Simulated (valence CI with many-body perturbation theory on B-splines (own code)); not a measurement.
# E1 line list for Db XXIII

Calculated by valence CI with perturbative core correlation (CI+MBPT): five valence electrons over a frozen Dirac-Fock core [Xe] 4f14 5d10, radial functions for each j: 7 s, 7 p, 7 d, 7 f, 4 g, 2 h, with the one-electron correlation potential Σ1, the two-electron term Σ2, the three-electron term Σ3, Breit, model QED; selected CI, second order for the rest, scaled by the run's own slope (own B-spline code, finite nucleus).

No measured spectrum was set against this ion. As an estimate, terms of the open shell hold to a few per cent of their energy, and close levels can change places; configurations with another count of f electrons can be misplaced by thousands of cm⁻¹. Among the levels kept, up to 1200 cm⁻¹ of a level comes from second order outside the variational space, and about a tenth of that is noise between levels of different J, which matters for small intervals. The start configuration was taken from a lighter ion of the sequence.

Lines 51 to 100 of 551 in falling wavelength, among levels below 270180 cm⁻¹, chosen from the strongest by gf and those to the six lowest levels. Wavelengths and rates use the calculated energies, so an error of 2000 cm⁻¹ moves a line at 997.7 Å by 2 % and its rate by three times that or more. Electric multipoles are in the length gauge, E1 and E2 with the static RPA response of the core. Weak lines are less certain than strong ones. Lines between different terms over intervals too small for the method are left out, as are lines whose strength nearly cancels. Where a level lies close to another of its J and parity, the split of strength between their lines is uncertain. The highest levels of a list are the least certain.

Levels are named by their leading jj configuration (3d3/2^4 stands for four electrons in 3d with j = 3/2), which in mixed levels can hold well under half, so a name can repeat and another be missing. Letters in brackets count levels of one name in rising energy.

```csv
λ vac (Å),Upper,Lower,A (s⁻¹),S (a.u.)
997.7,(5f5/2^2 5f7/2^2 6s) J=17/2 [c],(5f5/2 5f7/2^2 6s^2) J=17/2,1.29e+05,1.14e-03
997.0,(5f5/2^3 5f7/2 6s) J=9/2 [c],(5f5/2^2 5f7/2 6s^2) J=9/2 [b],2.51e+05,1.23e-03
993.5,(5f5/2^2 5f7/2^2 6s) J=5/2 [g],(5f5/2 5f7/2^2 6s^2) J=7/2 [c],1.84e+05,5.35e-04
991.8,(5f5/2^3 5f7/2 6s) J=11/2 [c],(5f5/2^2 5f7/2 6s^2) J=11/2 [b],5.00e+05,2.89e-03
986.1,(5f5/2 5f7/2^3 6s) J=5/2 [b],(5f7/2^3 6s^2) J=5/2,2.45e+05,6.96e-04
984.7,(5f5/2 5f7/2^3 6s) J=17/2 [a],(5f7/2^3 6s^2) J=15/2,2.74e+05,2.32e-03
983.8,(5f5/2^3 5f7/2 6s) J=17/2,(5f5/2^2 5f7/2 6s^2) J=15/2,9.07e+04,7.67e-04
980.9,(5f5/2 5f7/2^3 6s) J=1/2,(5f7/2^3 6s^2) J=3/2,5.63e+05,5.25e-04
979.5,(5f5/2^3 5f7/2 6s) J=7/2 [d],(5f5/2 5f7/2^2 6s^2) J=9/2 [a],1.14e+05,4.22e-04
978.9,(5f5/2^3 5f7/2 6s) J=5/2 [c],(5f5/2^2 5f7/2 6s^2) J=3/2 [b],1.90e+05,5.27e-04
978.2,(5f5/2^3 5f7/2 6s) J=7/2 [f],(5f5/2 5f7/2^2 6s^2) J=9/2 [b],1.51e+05,5.58e-04
976.8,(5f5/2^2 5f7/2^2 6s) J=7/2 [g],(5f7/2^3 6s^2) J=9/2,1.58e+05,5.80e-04
975.1,(5f5/2^3 5f7/2 6s) J=5/2 [a],(5f5/2^2 5f7/2 6s^2) J=5/2 [a],2.04e+05,5.61e-04
970.4,(5f5/2^2 5f7/2^2 6s) J=5/2 [i],(5f5/2 5f7/2^2 6s^2) J=7/2 [d],3.08e+05,8.34e-04
965.4,(5f5/2^5) J=5/2,(5f5/2^3 5f7/2 6s) J=3/2 [a],1.89e+05,5.05e-04
962.4,(5f5/2 5f7/2^3 6s) J=7/2 [a],(5f5/2 5f7/2^2 6s^2) J=7/2 [d],3.34e+05,1.18e-03
961.0,(5f5/2^3 5f7/2 6s) J=9/2 [d],(5f5/2^2 5f7/2 6s^2) J=9/2 [b],1.32e+05,5.78e-04
960.1,(5f5/2 5f7/2^3 6s) J=5/2 [c],(5f7/2^3 6s^2) J=5/2,2.34e+05,6.12e-04
953.2,(5f5/2^3 5f7/2 6s) J=13/2 [b],(5f5/2^2 5f7/2 6s^2) J=15/2,7.12e+04,4.26e-04
952.7,(5f5/2 5f7/2^3 6s) J=5/2 [a],(5f5/2 5f7/2^2 6s^2) J=7/2 [d],1.62e+05,4.15e-04
951.7,(5f5/2 5f7/2^3 6s) J=11/2 [a],(5f5/2 5f7/2^2 6s^2) J=9/2 [c],3.11e+05,1.59e-03
948.6,(5f5/2^2 5f7/2^2 6s) J=9/2 [c],(5f5/2 5f7/2^2 6s^2) J=7/2 [b],1.40e+05,5.89e-04
946.6,(5f5/2^2 5f7/2^2 6s) J=11/2 [j],(5f7/2^3 6s^2) J=9/2,1.39e+05,6.96e-04
945.8,(5f5/2^2 5f7/2^2 6s) J=13/2 [a],(5f5/2 5f7/2^2 6s^2) J=13/2 [a],9.11e+04,5.32e-04
941.8,(5f5/2^3 5f7/2 6s) J=7/2 [b],(5f5/2^2 5f7/2 6s^2) J=5/2 [a],1.97e+05,6.49e-04
933.7,(5f5/2^2 5f7/2^2 6s) J=13/2 [h],(5f7/2^3 6s^2) J=11/2,1.41e+05,7.90e-04
928.1,(5f5/2^2 5f7/2^2 6s) J=17/2 [d],(5f7/2^3 6s^2) J=15/2,6.15e+04,4.37e-04
927.6,(5f5/2^3 5f7/2 6s) J=15/2 [b],(5f5/2^2 5f7/2 6s^2) J=15/2,2.58e+05,1.62e-03
925.5,(5f5/2^2 5f7/2^2 6s) J=15/2 [a],(5f5/2 5f7/2^2 6s^2) J=13/2 [a],8.27e+04,5.18e-04
920.3,(5f5/2^3 5f7/2 6s) J=9/2 [d],(5f5/2^2 5f7/2 6s^2) J=11/2 [b],6.09e+05,2.34e-03
918.1,(5f5/2^4 6s) J=3/2,(5f5/2^3 6s^2) J=3/2,5.63e+05,8.60e-04
916.8,(5f5/2^2 5f7/2^2 6s) J=7/2 [j],(5f5/2 5f7/2^2 6s^2) J=7/2 [d],2.34e+05,7.11e-04
908.6,(5f5/2^2 5f7/2^2 6s) J=7/2 [c],(5f5/2 5f7/2^2 6s^2) J=7/2 [b],2.00e+05,5.91e-04
905.3,(5f5/2^2 5f7/2^2 6s) J=11/2 [c],(5f5/2 5f7/2^2 6s^2) J=9/2 [a],1.56e+05,6.84e-04
901.1,(5f5/2 5f7/2^3 6s) J=9/2 [a],(5f5/2 5f7/2^2 6s^2) J=7/2 [c],1.73e+05,6.26e-04
899.9,(5f5/2^2 5f7/2^2 6s) J=11/2 [l],(5f5/2 5f7/2^2 6s^2) J=9/2 [c],1.31e+05,5.66e-04
898.7,(5f5/2^3 5f7/2 6s) J=11/2 [b],(5f5/2^2 5f7/2 6s^2) J=13/2,3.46e+04,1.49e-04
888.1,(5f5/2^2 5f7/2^2 6s) J=7/2 [d],(5f5/2 5f7/2^2 6s^2) J=9/2 [b],2.96e+05,8.18e-04
887.9,(5f5/2^4 6s) J=5/2,(5f5/2^3 6s^2) J=3/2,1.03e+06,2.13e-03
885.1,(5f5/2^2 5f7/2^2 6s) J=11/2 [g],(5f5/2 5f7/2^2 6s^2) J=13/2 [b],1.76e+05,7.23e-04
882.1,(5f5/2^2 5f7/2^2 6s) J=9/2 [e],(5f5/2 5f7/2^2 6s^2) J=7/2 [b],1.94e+05,6.59e-04
880.7,(5f5/2^3 5f7/2 6s) J=9/2 [c],(5f5/2^2 5f7/2 6s^2) J=7/2 [b],3.98e+05,1.34e-03
877.1,(5f5/2^3 5f7/2 6s) J=9/2 [b],(5f5/2^2 5f7/2 6s^2) J=9/2 [a],5.32e+04,1.77e-04
874.1,(5f5/2^2 5f7/2^2 6s) J=7/2 [j],(5f5/2 5f7/2^2 6s^2) J=7/2 [c],2.32e+05,6.11e-04
873.7,(5f5/2^3 5f7/2 6s) J=9/2 [e],(5f5/2^2 5f7/2 6s^2) J=9/2 [b],7.23e+05,2.38e-03
870.3,(5f5/2^3 5f7/2 6s) J=7/2 [d],(5f5/2^2 5f7/2 6s^2) J=9/2 [b],1.03e+06,2.69e-03
870.2,(5f5/2 5f7/2^3 6s) J=5/2 [b],(5f5/2 5f7/2^2 6s^2) J=7/2 [d],5.79e+05,1.13e-03
869.8,(5f5/2 5f7/2^3 6s) J=9/2 [c],(5f5/2 5f7/2^2 6s^2) J=9/2 [c],2.79e+05,9.05e-04
869.4,(5f5/2 5f7/2^3 6s) J=17/2 [a],(5f5/2 5f7/2^2 6s^2) J=17/2,1.31e+05,7.64e-04
869.3,(5f5/2^2 5f7/2^2 6s) J=11/2 [b],(5f5/2^2 5f7/2 6s^2) J=9/2 [b],2.16e+05,8.39e-04
```

The calculation behind this took 32 min of wall time on one thread of Intel Xeon at 2.3 GHz. The host was shared with other jobs.
